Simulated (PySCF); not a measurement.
GaI$_{3}$, charge +2, singlet, at a GFN2-xTB geometry of the parent state (such geometries of metal compounds can be far from the true shape) (a state made from the parent by changing its charge) (all electrons, no relativity); HF/STO-3G (PySCF).

The PySCF input:
```python
from pyscf import gto, scf

mol = gto.M(
    atom='''
Ga    0.000000   -0.000000    0.000000
I    -2.100283   -1.458236   -0.047564
I     0.015981    2.258510   -1.199491
I     2.084302   -0.800275    1.247055
''',
    basis='sto-3g',
    charge=2,
    spin=0,
    verbose=4,
)

mf = scf.RHF(mol)
mf.kernel()
```

The log (banner, timings and long lists left out):

```
PySCF version 2.14.0

[INPUT] verbose = 4
[INPUT] num. atoms = 4
[INPUT] num. electrons = 188
[INPUT] charge = 2
[INPUT] spin (= nelec alpha-beta = 2S) = 0
[INPUT] symmetry False subgroup None
[INPUT] Mole.unit = angstrom
[INPUT] Symbol           X                Y                Z      unit          X                Y                Z       unit  Magmom
[INPUT]  1 Ga     0.000000000000   0.000000000000   0.000000000000 AA    0.000000000000   0.000000000000   0.000000000000 Bohr   0.0
[INPUT]  2 I     -2.100283000000  -1.458236000000  -0.047564000000 AA   -3.968959654080  -2.755666664981  -0.089882933389 Bohr   0.0
[INPUT]  3 I      0.015981000000   2.258510000000  -1.199491000000 AA    0.030199713197   4.267965349591  -2.266709478881 Bohr   0.0
[INPUT]  4 I      2.084302000000  -0.800275000000   1.247055000000 AA    3.938759940883  -1.512300574336   2.356592412269 Bohr   0.0

nuclear repulsion = 2026.70378918928
number of shells = 41
number of NR pGTOs = 297
number of NR cGTOs = 99
basis = sto-3g
ecp = {}

******** <class 'pyscf.scf.hf.RHF'> ********
method = RHF
initial guess = minao
damping factor = 0
level_shift factor = 0
DIIS = <class 'pyscf.scf.diis.CDIIS'>
diis_start_cycle = 1
diis_space = 8
diis_damp = 0
SCF conv_tol = 1e-09
SCF conv_tol_grad = None
SCF max_cycles = 50
direct_scf = True
direct_scf_tol = 1e-13
Set gradient conv threshold to 3.16228e-05
Initial guess from minao.
init E= -22383.7942723074
  HOMO = -0.971682659491802  LUMO = -0.965316305084993  gap/eV = 0.17324
cycle= 1 E= -22452.2978650612  delta_E= -68.5  |g|= 0.323  |ddm|= 3.32
  HOMO = -0.611037708655722  LUMO = -0.509645396209197  gap/eV = 2.75903
cycle= 2 E= -22452.334253791  delta_E= -0.0364  |g|= 0.0682  |ddm|= 0.596
  HOMO = -0.628772066188691  LUMO = -0.51026200613684  gap/eV = 3.22482
cycle= 3 E= -22452.3403185163  delta_E= -0.00606  |g|= 0.0324  |ddm|= 0.285
  HOMO = -0.632965511374337  LUMO = -0.510756765982217  gap/eV = 3.32547
cycle= 4 E= -22452.3414992803  delta_E= -0.00118  |g|= 0.00389  |ddm|= 0.174
  HOMO = -0.632890025808234  LUMO = -0.51093617277335  gap/eV = 3.31853
cycle= 5 E= -22452.3415193712  delta_E= -2.01e-05  |g|= 0.0024  |ddm|= 0.0172
  HOMO = -0.633053534395864  LUMO = -0.510976015896261  gap/eV = 3.32190
cycle= 6 E= -22452.3415288535  delta_E= -9.48e-06  |g|= 0.00117  |ddm|= 0.0131
  HOMO = -0.633105859160366  LUMO = -0.510990994464577  gap/eV = 3.32291
cycle= 7 E= -22452.3415324962  delta_E= -3.64e-06  |g|= 0.000325  |ddm|= 0.0138
  HOMO = -0.633094836540124  LUMO = -0.510972278063366  gap/eV = 3.32312
cycle= 8 E= -22452.3415326118  delta_E= -1.16e-07  |g|= 7.53e-05  |ddm|= 0.0019
  HOMO = -0.633094959612056  LUMO = -0.510971395589683  gap/eV = 3.32315
cycle= 9 E= -22452.3415326164  delta_E= -4.52e-09  |g|= 4.03e-05  |ddm|= 0.000452
  HOMO = -0.633099754181022  LUMO = -0.51097146647386  gap/eV = 3.32328
cycle= 10 E= -22452.3415326177  delta_E= -1.33e-09  |g|= 6.23e-06  |ddm|= 0.000162
  HOMO = -0.633100111890959  LUMO = -0.510971510594313  gap/eV = 3.32329
cycle= 11 E= -22452.3415326177  delta_E= -5.82e-11  |g|= 9.87e-07  |ddm|= 3.19e-05
  HOMO = -0.633100138395031  LUMO = -0.510971530182303  gap/eV = 3.32329
Extra cycle  E= -22452.3415326178  delta_E= -1.46e-11  |g|= 4.26e-07  |ddm|= 3.51e-06
converged SCF energy = -22452.3415326178
```
